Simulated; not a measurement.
Values are calculated unless marked as measured or tabulated.
Task: Coulomb parameter of the 5f shell of the einsteinium ion Es3+ in the model configuration [Rn] 5f9 6d1, as a second difference U = [E(n + 0.5) + E(n - 0.5) - 2 E(n)] / (0.5)^2 with all orbitals relaxed. "Bare": the charge of the atom changes with n. "Screened": the 6d shell takes up the change at fixed total charge, which measures U(5f,5f) + U(6d,6d) - 2 U(5f,6d). Code: a radial shooting solver on a logarithmic mesh with Libxc functionals. Model: scalar-relativistic Kohn-Sham, PBE, spin-unpolarised, spherical densities, point nucleus. Estimate both.

Result: U(bare) = 15.958 eV, U(screened by 6d) = 3.174 eV, against the Slater integral F0(5f,5f) = 23.346 eV with frozen orbitals.

Timing: 5 timed runs behind this took 0.16 to 0.2 s of wall time each (median 0.19 s), on one thread (processor not recorded).
